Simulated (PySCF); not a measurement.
**Dipole moment and polarisability of `F[C@H]1CCN([SiH3])C1`**

Species: C4H10FNSi.
Structure used (GFN2-xTB), in Å, numbered top down from 1:
```xyz
17
C4H10FNSi angstrom
F     -0.7142   -1.3859    1.7201
C     -1.2655   -0.5108    0.8032
C     -0.7523    0.9124    1.0555
C     -0.0689    1.2896   -0.2694
N      0.3500    0.0326   -0.8475
Si     1.9757   -0.5292   -0.7101
C     -0.7662   -0.8511   -0.6103
H     -2.3490   -0.6193    0.9107
H     -1.5496    1.6006    1.3269
H     -0.0227    0.8792    1.8644
H     -0.7977    1.7637   -0.9403
H      0.7733    1.9640   -0.1352
H      2.0237   -1.6952   -1.5898
H      2.4348   -0.9045    0.6348
H      2.7685    0.5991   -1.1973
H     -1.5649   -0.6358   -1.3322
H     -0.4820   -1.8976   -0.6933
```

Level: B3LYP/def2-SVPD (PySCF), static field, nuclei fixed, core orbitals frozen in the response. The polarisability tensor in these axes (au):

```
x   86.38 -2.33 -4.14
y   -2.33 78.56  1.39
z   -4.14  1.39 74.67
```

Give the principal values, the mean and the anisotropy Δα = √{½[(α1 − α2)² + (α2 − α3)² + (α1 − α3)²]}.

Principal values 73.27, 77.93 and 88.41 au; mean 79.87 au = 11.84 Å³ = 13.17 × 10⁻⁴⁰ C²·m²/J; Δα = 13.43 au (17 % of the mean).

What is the dipole moment, and where does it point?

(-1.10, 1.33, -0.53) D, 1.80 D in size, pointing from the negative to the positive side. Measured along this direction, the outermost atoms are H14 at the negative end and H11 at the positive end.

Give the principal axes and the span of the nuclei along them.

Largest value along (0.92, -0.26, -0.30), where the nuclei span 5.05 Å; middle along (0.29, 0.96, 0.05), 4.08 Å; least along (0.28, -0.13, 0.95), 3.28 Å. The response follows the extents in order.

Find the Langevin capture rate constant for O2+ (31.990 u) meeting this molecule (119.057 u), k = 2.342 × 10⁻⁹ cm³/s × √(α in Å³ / reduced mass in u).

The reduced mass is 25.21 u, so k = 1.60 × 10⁻⁹ cm³/s. The formula leaves out the permanent dipole, which adds to the capture rate.

What would n − 1 = 2πNα be for an ideal gas of these molecules at 273.15 K and 1 atm, electronic part alone?

N = p/kT = 2.6868 × 10¹⁹ cm⁻³, so n − 1 = 2π × N × 11.84 × 10⁻²⁴ cm³ = 1998 × 10⁻⁶ at long wavelengths.

In a dilute gas of rigid molecules at 250 K, how does the orientational term μ²/3kT compare with the electronic polarisability?

In Gaussian units μ²/3kT = 31.40 Å³ against 11.84 Å³, a ratio of 2.65; the Debye molar polarisation (4π/3)N_A(α + μ²/3kT) is 109.1 cm³/mol, leaving out the vibrational part.

In TDDFT the mean static polarisability is Σ f/ω² over all singlet excitations (ω in hartree). How much of it do the 8 lowest give? Their energies (eV) and oscillator strengths: 5.51, 0.0000; 6.07, 0.0806; 6.36, 0.0038; 6.57, 0.0187; 6.91, 0.0041; 6.98, 0.0039; 7.03, 0.0074; 7.50, 0.0086.

They add up to 2.36 au, 3.0 % of the 79.87 au; the largest single term is 1.62 au, from the state at 6.07 eV. Terms in order: 0.00, 1.62, 0.07, 0.32, 0.06, 0.06, 0.11, 0.11 au. Higher excitations give the rest. The strengths listed sum to 0.127.

Geometry: GFN2-xTB, one conformer, isolated molecule.

These values come from a run that also computed excited states. On Arm Neoverse V2, one thread, shared host, this took 50 s of wall time (with the writing of density and orbital grids) and 0.85 GiB of memory at its peak.
